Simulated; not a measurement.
Species: the rutherfordium ion Rf7+. Configuration: [Rn] 5f11. Method: scalar-relativistic Kohn-Sham, r2SCAN, spin-polarised, spherical densities, finite nucleus; open shells are filled with parallel spins first (spin-orbit coupling, left out, can overturn this in heavy ions); meta-GGA in the generalised Kohn-Sham scheme; Fermi nuclear charge, rms radius 5.95 fm (estimated from 0.836 A^(1/3) + 0.57 fm); computed with a radial shooting solver on a logarithmic mesh with Libxc functionals.

Normalised radial functions P(r) = r R(r), r in bohr:

```
   r/bohr * 6p up, o 6p down (the largest magnitude, 1.05, reaches the edge; | marks zero, & curves that meet)
 0.002346                             &
 0.003129                             |&
 0.004173                             |&
 0.005521                             |&
 0.007364                             | &
 0.009822                             |  &
   0.0131                             |   &
  0.01747                             |    &
   0.0233                             |     &
  0.03108                             |    &
  0.04146                             |  &
  0.05529                           & |
  0.07375                       &     |
  0.09836                      &      |
   0.1312                           & |
    0.175                             |     o*
   0.2334                             |         &
   0.3113                             | &
   0.4151                 &           |
   0.5493                &            |
   0.7326                             |  &
   0.9771                             |                     &
    1.303                             |                          &
    1.738                             |                 &
    2.318                             |      &
    3.092                             |&
    4.124                             &
```

6p up: eigenvalue -124.13 eV, 4 radial nodes at r = 0.0503, 0.142, 0.321, 0.702 bohr, <r> = 1.31 bohr, 90 % of the charge inside 1.85 bohr. 6p down: eigenvalue -122.86 eV, 4 radial nodes at r = 0.0503, 0.142, 0.321, 0.702 bohr, <r> = 1.32 bohr, 90 % of the charge inside 1.86 bohr.

The calculation behind this took 0.28 s of wall time on one thread (processor not recorded).
